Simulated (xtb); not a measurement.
C₂H₆Zn, charge -1, doublet, at a GFN2-xTB geometry (such geometries of metal compounds can be far from the true shape) (a state made from the parent by changing its charge; the spin is typed, not shown lowest).

Input for xtb:
```
$ xtb mol.xyz --gfn 2 --chrg -1 --uhf 1 --alpb hexane --json

# file mol.xyz
9

Zn     0.17759845    -0.49094132     0.13229608
C      1.32147960     0.97021973    -1.47352980
H      2.31271718     0.65165162    -1.82828766
H      1.45764629     1.96698810    -1.03361241
H      0.70453769     1.11057171    -2.37174891
C     -1.85600265     0.51046515     1.07390291
H     -2.76985616    -0.08881283     0.94903778
H     -2.04018173     1.46487311     0.56600317
H     -1.78567864     0.73885854     2.14748685
```

**Question.** What does this run give for the total energy, partial charges in atom order?

**Answer.** 
```yaml
total_energy: -8.0033 Eh
partial_charges_in_atom_order: Zn1 0.06, C2 -0.24, H3 -0.10, H4 -0.10, H5 -0.10, C6 -0.24, H7 -0.10, H8 -0.09, H9 -0.10
```
